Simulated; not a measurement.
Bk15+, configuration [Hg] 5f2 (the NIST ground configuration).

All-electron calculation, scalar-relativistic Kohn-Sham, SCAN, spin-polarised, spherical densities, finite nucleus; open shells are filled with parallel spins first (spin-orbit coupling, left out, can overturn this in heavy ions); meta-GGA in the generalised Kohn-Sham scheme; Fermi nuclear charge, rms radius 5.82 fm (estimated from 0.836 A^(1/3) + 0.57 fm). Program: a radial shooting solver on a logarithmic mesh with Libxc functionals.

Energy parts (hartree):
part                       energy
total                 -31989.9342
kinetic                38488.9601
electron-nucleus      -80912.8270
Hartree                10944.3207
exchange-correlation    -510.3881

Orbitals (lengths in bohr, moments of r in powers of bohr; r(90%) holds 90 % of the orbital's charge):
orbital  occ.  eigenvalue (hartree)       <r^4>  r(90%)  <1/r>
1s up       1             -4868.578   1.472e-07  0.0235  135.3
1s down     1             -4868.578   1.472e-07  0.0235  135.3
2s up       1             -939.1453  0.00001958  0.0827  31.96
2s down     1             -939.1443  0.00001958  0.0827  31.96
2p up       3             -766.9695  0.00001888  0.0819  25.86
2p down     3             -766.9686  0.00001888  0.0819  25.86
3s up       1             -249.5364   0.0006875   0.201  11.72
3s down     1             -249.5228   0.0006874   0.201  11.72
3p up       3             -202.1628   0.0008564   0.212  10.03
3p down     3             -202.1472   0.0008563   0.212  10.03
3d up       5             -164.1918   0.0006682   0.200  9.233
3d down     5             -164.1778   0.0006681   0.200  9.233
4s up       1             -73.43999     0.01345   0.419  5.132
4s down     1             -73.42977     0.01345   0.419  5.131
4p up       3             -57.92993     0.01914   0.459  4.459
4p down     3             -57.92039     0.01913   0.459  4.459
4d up       5             -43.39969     0.02367   0.486  4.025
4d down     5             -43.38745     0.02365   0.485  4.025
4f up       7             -28.50306     0.02480   0.493  3.687
4f down     7             -28.48332     0.02475   0.492  3.687
5s up       1             -24.44243      0.2189   0.839  2.366
5s down     1             -24.39183      0.2182   0.838  2.369
5p up       3             -19.45025      0.3470   0.942  2.049
5p down     3             -19.38562      0.3458   0.941  2.052
5d up       5             -14.37738      0.5854    1.08  1.765
5d down     5             -14.29567      0.5843    1.08  1.768
5f up       2              -9.43474       1.289    1.32  1.423
6s up       1             -10.72373       2.771    1.58  1.191
6s down     1             -10.64577       2.802    1.58  1.186

The highest occupied level is 5f up at -256.73 eV. For comparison, the ionisation energy in NIST's Atomic Spectra Database is 279 eV (theoretical). In exact Kohn-Sham theory the highest level is minus the ionisation energy, but local and semilocal functionals leave it too shallow, through self-interaction and a potential that decays too fast; potentials with the right tail come closer. Spin moment in Bohr magnetons: 2. The electron density at the nucleus is 1.054e+07 e/bohr^3 (large components only).

Empty levels of this run are not shown, since the potential may be unsettled where no density lies.

Cost: the calculation behind this took 0.29 s of wall time on one thread (processor not recorded).
